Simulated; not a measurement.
Values are calculated unless marked as measured or tabulated.
Excited configurations of neutral americium: one electron is placed in a higher orbital outside [Rn] 5f7 7s1. The ground configuration is [Rn] 5f7 7s2. Level of theory: non-relativistic Kohn-Sham, PBE, spin-polarised, spherical densities, point nucleus; open shells are filled with parallel spins first (spin-orbit coupling, left out, can overturn this in heavy ions); relativity is left out, which matters for an element this heavy (a radial shooting solver on a logarithmic mesh with Libxc functionals). Excitation = E - E(ground); binding = E(ion) - E, where the ion is the core of charge +1; n* = 1/sqrt(2 binding) in atomic units, and the quantum defect is n - n*.

outer orbital  excitation (eV)  binding (eV)     n*  quantum defect  eigenvalue (eV)  <r> (bohr)
6f                       4.057         0.998  3.692           2.308           -0.464       15.85
7p                       1.329         3.726  1.911           5.089           -2.058       5.824

Estimate the row for 6d.

Answer. excitation (eV) 0.075; binding (eV) 4.979; n* 1.653; quantum defect 4.347; eigenvalue (eV) -1.973; <r> (bohr) 3.409. The Delta-SCF ionisation energy is 5.055 eV (NIST Atomic Spectra Database: 5.974 eV, measured). Self-interaction in the functional shifts the binding energies and quantum defects, so they are the method's values and not measured ones. Relativity is left out here, which matters for elements this heavy. Open shells are spherical and high-spin; term and fine-structure splittings are not resolved.

Time and hardware: 5 timed runs behind this took 0.25 to 0.33 s of wall time each (median 0.27 s), on one thread (processor not recorded).
